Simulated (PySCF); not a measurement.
## Identify the compound

Molecular formula: C6H8O. Simulated spectra:

¹H NMR (300 MHz, computed): δ 10.30 (d, 1H), 6.29 (m, 2H), 5.41 (m, 2H), 5.36 (m, 2H), 3.73 (m, 1H).

¹³C{¹H} NMR (computed): δ 205.9 (CH), 145.6 (CH, 2C), 121.9 (CH2, 2C), 72.5 (CH).

How the numbers were obtained: GIAO PBE0/pcSseg-1 shieldings, geometry: GFN2-xTB, in PySCF 2.14.0 with density-fitted response routines (single conformer, equivalent nuclei averaged, no solvent, non-relativistic Hamiltonian).

Referencing at the same level of theory: ¹H (σ = 31.72 ppm) and ¹³C (σ = 186.93 ppm) vs TMS.

Q: Choose the structure that fits.
A. CC1=CC(=O)CC1
B. C=C[C@@H]1C=COC1
C. C=CC(C=C)C=O
D. CC=C=CC(C)=O
E. C=C1COCC1=C

A: C. 

The formula gives 3 degrees of unsaturation (no ring in the answer). 4 carbon signals for 6 carbons: some carbons are equivalent by symmetry or fast rotation. Carbon types of the structure: 4 × CH, 2 × CH2, which accounts for all hydrogens. δC 205.9: aldehyde carbonyl carbon; low-lying n→π* states of the double bond to the heteroatom give a large paramagnetic term (-269 ppm). δC 145.6: alkene CH; the olefinic region. δC 121.9: terminal =CH2 carbon; as expected for a trigonal carbon in a double bond. δC 72.5: sp3 CH α to a carbonyl. δH 10.30: hydrogen on an aldehyde carbonyl carbon; the C=O anisotropy and electron withdrawal place aldehyde protons far downfield.

The others: CC=C=CC(C)=O would give 6 carbon signals, not 4; C=C[C@@H]1C=COC1 would give 6 carbon signals, not 4; C=C1COCC1=C would give 3 carbon signals, not 4; CC1=CC(=O)CC1 would give 6 carbon signals, not 4.

Shifts are as computed. Against solution values, carbons near 30 ppm lie about +3 ppm off and those near 130 ppm about +5 ppm (rms about the fit 2.1 ppm; single classes can miss by 10 ppm). Of 1328 compounds with measured shifts, 309 miss one by over three times the rms of a fit or turn the order of signals round; such compounds aren't used in these exercises. Signals without a measured value on file couldn't be tested in this way; 1H shifts scatter by 0.2 ppm about their fit, and single ones miss by 0.5 ppm. No couplings were computed; multiplicities are counted from neighbouring protons, with m where these are inequivalent, close in shift, in a saturated or five-membered ring or joined by F or P, and br s for small geminal =CH2 splittings.

Timing: 5 timed runs behind this (PBE0/pcSseg-1 NMR shielding; inputs of 15 atoms) needed 15 to 33 s of wall time each (median 17 s), on one thread of various Arm Neoverse and Intel Xeon processors (where recorded). Some hosts were shared with other jobs.
